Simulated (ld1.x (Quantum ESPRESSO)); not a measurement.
# Pseudopotential generation for F: ultrasoft, PBE, non-relativistic.

| Quantity | Value |
| --- | --- |
| Element | fluorine |
| Generator | ld1.x (Quantum ESPRESSO) 7.5 |
| Type | ultrasoft |
| Functional | PBE |
| Relativity | non-relativistic |
| Frozen core | [He] |
| Valence charge | 7 |
| Reference configuration | 2s2 2p5 |
| Partial waves | 2s (bound): rcut 0.70, rcutus 0.95 bohr; 2s channel at -1.55 Ry: rcut 0.70, rcutus 0.95 bohr; 2p (bound): rcut 1.50, rcutus 2.05 bohr; 2p channel at -0.35 Ry: rcut 1.50, rcutus 2.05 bohr |
| Local potential | all-electron potential smoothed inside 1.95 bohr (lloc = -1) |
| Core correction | a·sin(br)/r model core, default radius (core density twice the valence density) |
| Augmentation charge | PSQ, inside the norm-conserving radii |

All-electron outer shells of the reference configuration (PBE, non-relativistic, ld1.x):

```tsv
shell	level (eV)	outermost node (bohr)	outermost maximum (bohr)
2s	-29.82	0.24	0.76
2p	-11.12	–	0.71
```

Problem. Does the generator finish with these settings?

Solution. Yes, a potential is produced and its reference levels are reproduced.

Problem. Estimate the cutoffs (Ry, on a coarse ladder) from which the occupation-weighted sum of valence levels, in a spherical-Bessel basis at the reference potential, stays within 10 and 1 mRy of its value at 400 Ry.

Solution. 35 Ry and 55 Ry.

Problem. What does a ghost test show?

Solution. No extra level below or beside the all-electron valence levels (s, p, d, f tested).

Problem. Is the overlap operator S = 1 + Σ q|β⟩⟨β| positive definite (Bessel basis up to 400 Ry)?

Solution. Yes: its lowest eigenvalue is 0.64 (p channel).

Problem. Which valence shell sets the plane-wave cutoff?

Solution. 2s: its level needs 45 Ry to come within 1 mRy, against 18 Ry for 2p.

Its largest configuration-test error is +291 meV (2s2 2p2). 1 of 7 tests not solved or not reliable. Not counted: 2s2 2p3 (solver errors, printed error -279 eV).

Run time: the calculation behind this took 2.3 s on one thread (processor not recorded).
